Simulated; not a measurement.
One change: `[NH2][AlH][CH2][SiH2]Cl` becomes `[SiH3]C[SiH2]Cl`.

PBE0-D4/def2-TZVP geometries, multiplicity 1. Each molecule was computed in one conformer, which needn't be the lowest.

```json
{"property": "LUMO energy (ωB97M-V/def2-TZVPP) / eV", "`[NH2][AlH][CH2][SiH2]Cl`": "1.08"}
{"property": "HOMO–LUMO gap (PBE/def2-TZVPP) / eV", "`[NH2][AlH][CH2][SiH2]Cl`": "4.91"}
{"property": "HOMO energy (ωB97M-V/def2-TZVPP) / eV", "`[NH2][AlH][CH2][SiH2]Cl`": "-9.93"}
{"property": "HOMO–LUMO gap (B3LYP/def2-TZVPP) / eV", "`[NH2][AlH][CH2][SiH2]Cl`": "6.57"}
{"property": "size of the dipole moment (ωB97M-V/def2-TZVPP) / D", "`[NH2][AlH][CH2][SiH2]Cl`": "1.05"}
{"property": "HOMO energy (PBE/def2-TZVPP) / eV", "`[NH2][AlH][CH2][SiH2]Cl`": "-6.17"}
```

What does the change do to each property? (Best estimate.)

The program gave:
| property | `[SiH3]C[SiH2]Cl` | shift |
| --- | --- | --- |
| LUMO energy (ωB97M-V/def2-TZVPP) / eV | 1.76 | 0.68 |
| HOMO–LUMO gap (PBE/def2-TZVPP) / eV | 6.48 | 1.57 |
| HOMO energy (ωB97M-V/def2-TZVPP) / eV | -10.88 | -0.95 |
| HOMO–LUMO gap (B3LYP/def2-TZVPP) / eV | 8.22 | 1.65 |
| size of the dipole moment (ωB97M-V/def2-TZVPP) / D | 1.29 | 0.24 |
| HOMO energy (PBE/def2-TZVPP) / eV | -7.38 | -1.21 |

With PBE0 the HOMO falls by 1.17 eV and the LUMO rises by 0.46 eV, so the gap widens by about 1.63 eV. PBE moves the HOMO by -1.21 eV and ωB97M-V by -0.95 eV. Dipoles are sizes alone; their direction can turn.

B3LYP here is the variant with VWN-RPA as its local correlation; programs differ in this.

Positive LUMOs are unbound, so they and the gaps depend on the basis.

Wall times of runs on species here (11 to 12 atoms): PBE0-D4/def2-TZVPP single point (2 runs), 3.1 to 5.5 s each; B97M-V/def2-TZVPP single point, 14 s; wB97M-V/def2-TZVPP single point (2 runs), 11 to 19 s each; PBE0-D4/def2-TZVP relaxation (2 runs), 28 to 61 s each; PBE0-D4/def2-TZVP vibrational analysis, 3.5 min. They ran on 4 threads of Intel Xeon Platinum 8488C (where recorded). Some hosts were shared, so the times are rough. The program was a development build.
